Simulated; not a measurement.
Born–Oppenheimer molecular dynamics of C$_{2}$H$_{12}$BNSi$_{2}$ (18 atoms, charge 0, multiplicity 1). It starts from a relaxed structure.

Method: RKS PBE-D4/STO-3G.

```json
{
 "ensemble": "NVT, Langevin thermostat",
 "time step": "0.25 fs",
 "steps asked": "141",
 "set temperature": "700 K",
 "friction": "0.001 /fs",
 "masses": "H 2.014 u",
 "seed": "284685"
}
```

Frames 0.25 fs apart, positions in Å, forces in eV/Å.

Velocities at 27.5 fs (Å/ps):

```
B -0.74 0.20 -5.68
C -2.29 1.42 7.84
Si 0.66 -0.15 5.39
Si -1.94 5.89 -0.47
N -0.10 -3.86 -1.46
C -1.53 -7.07 -2.95
H -0.01 7.33 12.57
H 15.59 3.55 -11.63
H -29.89 -16.04 2.48
H -3.21 -9.87 9.37
H 11.75 15.25 -7.42
H 2.82 9.37 -15.78
H -15.72 2.95 16.15
H 36.99 -13.06 -28.72
H 13.89 -8.35 4.13
H -6.44 4.80 21.87
H -6.74 -4.61 -20.12
H -7.86 5.73 -7.10
```

```xyz
18
Properties=species:S:1:pos:R:3:forces:R:3 time_fs=27.5 energy_less_start_eV=0.773 T=407
B 0.444 -0.833 -1.763 0.04 -0.40 -0.20
C 0.620 -1.069 -0.262 1.39 0.10 -0.19
Si 2.530 -0.899 -0.008 -0.28 0.19 -0.24
Si -0.032 0.487 0.510 1.23 0.98 1.69
N -1.747 0.143 0.353 0.33 -0.01 -0.61
C -2.530 1.237 0.972 -1.46 0.20 0.14
H 0.477 0.298 -2.156 0.12 -0.62 -0.22
H 0.295 -1.755 -2.500 -0.07 0.39 -0.03
H 0.304 -2.059 0.137 0.09 0.51 -0.07
H 3.050 0.427 -0.321 -0.29 0.00 -0.08
H 3.238 -1.805 -0.904 0.13 -0.26 0.46
H 2.712 -1.042 1.435 0.30 -0.43 -0.21
H 0.599 1.613 -0.231 -0.57 -0.38 0.06
H 0.284 0.908 1.935 -0.40 -0.90 -0.98
H -1.889 0.083 -0.701 -0.60 0.31 0.07
H -2.158 2.288 0.929 0.19 0.02 -0.33
H -2.556 0.951 2.035 -0.33 0.32 0.53
H -3.575 1.239 0.579 0.19 0.00 0.21
18
Properties=species:S:1:pos:R:3:forces:R:3 time_fs=27.8 energy_less_start_eV=0.780 T=404
B 0.444 -0.833 -1.764 0.07 -0.38 -0.09
C 0.620 -1.069 -0.260 1.32 -0.05 -0.24
Si 2.530 -0.899 -0.007 -0.32 0.13 -0.37
Si -0.032 0.489 0.510 1.21 0.86 1.64
N -1.747 0.142 0.353 0.36 0.00 -0.53
C -2.531 1.236 0.972 -1.52 0.34 -0.01
H 0.477 0.300 -2.152 0.12 -0.63 -0.24
H 0.299 -1.754 -2.503 -0.07 0.38 -0.03
H 0.297 -2.063 0.138 0.17 0.68 -0.12
H 3.049 0.425 -0.318 -0.28 0.06 -0.09
H 3.241 -1.801 -0.906 0.12 -0.25 0.47
H 2.713 -1.040 1.431 0.32 -0.46 -0.08
H 0.595 1.614 -0.227 -0.53 -0.33 -0.01
H 0.293 0.905 1.927 -0.42 -0.87 -0.86
H -1.886 0.081 -0.700 -0.63 0.31 -0.01
H -2.159 2.289 0.934 0.18 -0.06 -0.35
H -2.558 0.950 2.030 -0.34 0.26 0.70
H -3.577 1.240 0.577 0.25 -0.01 0.23
18
Properties=species:S:1:pos:R:3:forces:R:3 time_fs=28.0 energy_less_start_eV=0.791 T=400
B 0.443 -0.833 -1.766 0.11 -0.36 0.02
C 0.619 -1.068 -0.258 1.25 -0.18 -0.30
Si 2.530 -0.899 -0.005 -0.36 0.07 -0.50
Si -0.033 0.490 0.510 1.19 0.74 1.58
N -1.747 0.141 0.353 0.38 0.01 -0.45
C -2.531 1.234 0.971 -1.57 0.48 -0.16
H 0.477 0.301 -2.149 0.11 -0.63 -0.26
H 0.303 -1.753 -2.506 -0.08 0.37 -0.03
H 0.289 -2.067 0.138 0.24 0.83 -0.16
H 3.048 0.423 -0.316 -0.26 0.13 -0.11
H 3.244 -1.798 -0.907 0.10 -0.25 0.49
H 2.714 -1.038 1.427 0.34 -0.48 0.05
H 0.591 1.615 -0.223 -0.50 -0.27 -0.07
H 0.302 0.901 1.919 -0.42 -0.83 -0.73
H -1.883 0.079 -0.699 -0.65 0.32 -0.09
H -2.161 2.291 0.940 0.17 -0.13 -0.38
H -2.560 0.949 2.026 -0.36 0.20 0.86
H -3.579 1.242 0.575 0.32 -0.02 0.24
18
Properties=species:S:1:pos:R:3:forces:R:3 time_fs=28.2 energy_less_start_eV=0.806 T=395
B 0.443 -0.833 -1.767 0.14 -0.34 0.12
C 0.619 -1.068 -0.256 1.19 -0.31 -0.36
Si 2.530 -0.899 -0.004 -0.40 0.02 -0.63
Si -0.033 0.492 0.510 1.17 0.61 1.51
N -1.747 0.140 0.352 0.40 0.03 -0.35
C -2.532 1.232 0.970 -1.61 0.62 -0.29
H 0.477 0.303 -2.146 0.11 -0.64 -0.28
H 0.307 -1.752 -2.509 -0.09 0.36 -0.04
H 0.282 -2.070 0.139 0.31 0.97 -0.20
H 3.047 0.420 -0.314 -0.25 0.20 -0.12
H 3.247 -1.794 -0.909 0.09 -0.25 0.51
H 2.715 -1.036 1.423 0.36 -0.50 0.18
H 0.587 1.615 -0.219 -0.47 -0.20 -0.13
H 0.311 0.898 1.911 -0.43 -0.79 -0.59
H -1.880 0.077 -0.697 -0.67 0.32 -0.17
H -2.162 2.292 0.945 0.16 -0.20 -0.40
H -2.562 0.947 2.021 -0.37 0.14 1.01
H -3.581 1.244 0.573 0.37 -0.04 0.26
18
Properties=species:S:1:pos:R:3:forces:R:3 time_fs=28.5 energy_less_start_eV=0.825 T=390
B 0.443 -0.833 -1.768 0.17 -0.32 0.23
C 0.619 -1.068 -0.254 1.13 -0.42 -0.43
Si 2.530 -0.899 -0.003 -0.44 -0.04 -0.76
Si -0.033 0.493 0.510 1.14 0.48 1.43
N -1.747 0.139 0.352 0.42 0.04 -0.25
C -2.533 1.230 0.969 -1.65 0.75 -0.42
H 0.477 0.304 -2.143 0.10 -0.64 -0.30
H 0.311 -1.750 -2.512 -0.10 0.35 -0.05
H 0.276 -2.074 0.139 0.37 1.10 -0.23
H 3.045 0.418 -0.311 -0.23 0.27 -0.14
H 3.250 -1.791 -0.910 0.07 -0.24 0.53
H 2.716 -1.035 1.419 0.38 -0.52 0.31
H 0.583 1.616 -0.215 -0.43 -0.14 -0.20
H 0.320 0.894 1.903 -0.43 -0.75 -0.44
H -1.877 0.075 -0.696 -0.69 0.32 -0.26
H -2.164 2.293 0.950 0.15 -0.28 -0.43
H -2.564 0.946 2.017 -0.38 0.08 1.15
H -3.582 1.245 0.571 0.42 -0.05 0.27
18
Properties=species:S:1:pos:R:3:forces:R:3 time_fs=28.8 energy_less_start_eV=0.846 T=383
B 0.443 -0.833 -1.770 0.20 -0.30 0.34
C 0.618 -1.068 -0.252 1.07 -0.51 -0.50
Si 2.531 -0.899 -0.001 -0.48 -0.10 -0.89
Si -0.034 0.495 0.510 1.10 0.34 1.34
N -1.747 0.138 0.351 0.43 0.06 -0.15
C -2.533 1.229 0.968 -1.67 0.88 -0.53
H 0.478 0.306 -2.140 0.10 -0.64 -0.32
H 0.314 -1.749 -2.514 -0.11 0.34 -0.05
H 0.269 -2.077 0.140 0.43 1.22 -0.26
H 3.044 0.416 -0.309 -0.22 0.34 -0.16
H 3.253 -1.787 -0.912 0.06 -0.24 0.54
H 2.718 -1.033 1.415 0.39 -0.54 0.44
H 0.578 1.616 -0.211 -0.39 -0.07 -0.26
H 0.328 0.890 1.894 -0.43 -0.71 -0.28
H -1.874 0.073 -0.695 -0.71 0.32 -0.35
H -2.165 2.294 0.955 0.15 -0.35 -0.45
H -2.566 0.945 2.013 -0.39 0.03 1.28
H -3.584 1.246 0.570 0.46 -0.07 0.27
18
Properties=species:S:1:pos:R:3:forces:R:3 time_fs=29.0 energy_less_start_eV=0.870 T=372
B 0.443 -0.833 -1.771 0.23 -0.29 0.44
C 0.618 -1.068 -0.250 1.02 -0.60 -0.56
Si 2.531 -0.900 0.000 -0.52 -0.15 -1.02
Si -0.034 0.496 0.510 1.06 0.19 1.24
N -1.746 0.138 0.350 0.44 0.09 -0.06
C -2.534 1.227 0.968 -1.69 0.99 -0.63
H 0.478 0.307 -2.137 0.10 -0.64 -0.34
H 0.318 -1.748 -2.517 -0.12 0.32 -0.06
H 0.262 -2.079 0.140 0.49 1.33 -0.29
H 3.042 0.413 -0.306 -0.20 0.40 -0.17
H 3.256 -1.784 -0.913 0.04 -0.24 0.56
H 2.719 -1.032 1.412 0.41 -0.56 0.57
H 0.574 1.616 -0.207 -0.35 0.01 -0.33
H 0.337 0.885 1.885 -0.42 -0.66 -0.12
H -1.872 0.071 -0.694 -0.73 0.32 -0.43
H -2.167 2.295 0.959 0.14 -0.41 -0.48
H -2.568 0.944 2.009 -0.40 -0.02 1.40
H -3.586 1.248 0.568 0.50 -0.08 0.27
18
Properties=species:S:1:pos:R:3:forces:R:3 time_fs=29.2 energy_less_start_eV=0.896 T=363
B 0.443 -0.833 -1.773 0.26 -0.28 0.54
C 0.617 -1.068 -0.248 0.97 -0.68 -0.63
Si 2.531 -0.900 0.001 -0.56 -0.20 -1.13
Si -0.034 0.498 0.510 1.01 0.04 1.14
N -1.746 0.137 0.350 0.44 0.11 0.03
C -2.535 1.225 0.967 -1.70 1.10 -0.70
H 0.478 0.307 -2.134 0.09 -0.63 -0.36
H 0.321 -1.746 -2.520 -0.12 0.31 -0.06
H 0.256 -2.082 0.141 0.55 1.42 -0.31
H 3.041 0.411 -0.304 -0.18 0.46 -0.18
H 3.259 -1.780 -0.914 0.03 -0.24 0.57
H 2.721 -1.031 1.408 0.43 -0.58 0.69
H 0.569 1.617 -0.204 -0.31 0.08 -0.40
H 0.345 0.881 1.876 -0.40 -0.62 0.05
H -1.870 0.070 -0.693 -0.74 0.33 -0.50
H -2.169 2.296 0.964 0.13 -0.48 -0.51
H -2.571 0.944 2.006 -0.41 -0.06 1.49
H -3.587 1.249 0.567 0.53 -0.09 0.28
18
Properties=species:S:1:pos:R:3:forces:R:3 time_fs=29.5 energy_less_start_eV=0.923 T=358
B 0.443 -0.833 -1.774 0.29 -0.27 0.64
C 0.617 -1.068 -0.246 0.92 -0.74 -0.71
Si 2.531 -0.900 0.003 -0.60 -0.25 -1.25
Si -0.035 0.499 0.510 0.96 -0.11 1.03
N -1.746 0.136 0.349 0.44 0.13 0.12
C -2.536 1.224 0.966 -1.70 1.20 -0.75
H 0.479 0.308 -2.131 0.09 -0.61 -0.38
H 0.325 -1.745 -2.523 -0.13 0.29 -0.07
H 0.250 -2.084 0.141 0.60 1.50 -0.32
H 3.039 0.410 -0.302 -0.17 0.52 -0.20
H 3.262 -1.777 -0.914 0.02 -0.24 0.57
H 2.723 -1.030 1.405 0.44 -0.60 0.81
H 0.564 1.617 -0.200 -0.27 0.16 -0.47
H 0.354 0.876 1.867 -0.39 -0.57 0.23
H -1.868 0.068 -0.692 -0.76 0.33 -0.57
H -2.170 2.297 0.968 0.12 -0.54 -0.53
H -2.573 0.942 2.003 -0.42 -0.10 1.56
H -3.589 1.250 0.565 0.55 -0.11 0.27
18
Properties=species:S:1:pos:R:3:forces:R:3 time_fs=29.8 energy_less_start_eV=0.951 T=344
B 0.443 -0.833 -1.775 0.31 -0.27 0.74
C 0.617 -1.068 -0.245 0.88 -0.78 -0.79
Si 2.531 -0.900 0.004 -0.64 -0.29 -1.35
Si -0.035 0.501 0.510 0.91 -0.26 0.91
N -1.746 0.135 0.349 0.44 0.15 0.20
C -2.537 1.222 0.965 -1.69 1.29 -0.78
H 0.479 0.308 -2.129 0.09 -0.59 -0.40
H 0.329 -1.743 -2.526 -0.14 0.28 -0.08
H 0.244 -2.086 0.141 0.64 1.56 -0.33
H 3.038 0.408 -0.300 -0.16 0.58 -0.21
H 3.264 -1.774 -0.915 0.01 -0.25 0.58
H 2.725 -1.030 1.402 0.46 -0.61 0.92
H 0.559 1.617 -0.197 -0.22 0.24 -0.54
H 0.362 0.871 1.859 -0.37 -0.52 0.41
H -1.866 0.066 -0.692 -0.76 0.33 -0.63
H -2.171 2.298 0.972 0.12 -0.60 -0.55
H -2.576 0.941 2.001 -0.43 -0.13 1.61
H -3.590 1.251 0.564 0.57 -0.12 0.27
18
Properties=species:S:1:pos:R:3:forces:R:3 time_fs=30.0 energy_less_start_eV=0.979 T=333
B 0.443 -0.833 -1.776 0.34 -0.26 0.84
C 0.616 -1.068 -0.243 0.84 -0.81 -0.87
Si 2.532 -0.900 0.005 -0.67 -0.32 -1.45
Si -0.035 0.502 0.510 0.85 -0.42 0.79
N -1.746 0.134 0.348 0.43 0.17 0.28
C -2.538 1.221 0.964 -1.68 1.36 -0.78
H 0.480 0.309 -2.126 0.08 -0.57 -0.42
H 0.332 -1.741 -2.529 -0.15 0.26 -0.08
H 0.238 -2.087 0.141 0.68 1.62 -0.34
H 3.036 0.407 -0.298 -0.15 0.63 -0.22
H 3.267 -1.770 -0.915 0.00 -0.25 0.59
H 2.727 -1.029 1.399 0.47 -0.63 1.02
H 0.554 1.617 -0.193 -0.18 0.32 -0.60
H 0.371 0.866 1.850 -0.35 -0.47 0.59
H -1.864 0.065 -0.691 -0.77 0.33 -0.69
H -2.173 2.298 0.977 0.11 -0.65 -0.58
H -2.579 0.940 2.000 -0.44 -0.16 1.64
H -3.591 1.253 0.562 0.58 -0.13 0.27
18
Properties=species:S:1:pos:R:3:forces:R:3 time_fs=30.2 energy_less_start_eV=1.007 T=317
B 0.443 -0.834 -1.778 0.37 -0.26 0.94
C 0.616 -1.068 -0.241 0.80 -0.83 -0.95
Si 2.532 -0.901 0.006 -0.70 -0.36 -1.54
Si -0.036 0.503 0.510 0.80 -0.57 0.67
N -1.746 0.133 0.347 0.42 0.19 0.35
C -2.539 1.220 0.963 -1.67 1.42 -0.76
H 0.480 0.308 -2.123 0.08 -0.55 -0.44
H 0.336 -1.739 -2.532 -0.16 0.24 -0.09
H 0.233 -2.088 0.141 0.72 1.66 -0.34
H 3.034 0.406 -0.296 -0.14 0.67 -0.23
H 3.270 -1.767 -0.916 -0.01 -0.25 0.59
H 2.729 -1.029 1.397 0.49 -0.64 1.12
H 0.549 1.618 -0.190 -0.14 0.40 -0.67
H 0.379 0.861 1.841 -0.32 -0.42 0.78
H -1.863 0.063 -0.691 -0.77 0.33 -0.74
H -2.174 2.298 0.981 0.10 -0.69 -0.60
H -2.582 0.939 1.999 -0.44 -0.18 1.64
H -3.592 1.254 0.561 0.58 -0.14 0.26
```

Of the whole run (35 fs, mean temperature of the second half 343 K): The mean temperature of the second half is 51 % below the set value. A run of 0.035 ps of so small a system gives no equilibrium averages. Limits of this set-up: minimal basis.

Time of the run: 6.1 min on 1 thread of Arm Neoverse V2, with other jobs on the host, peak memory 0.092 GiB.
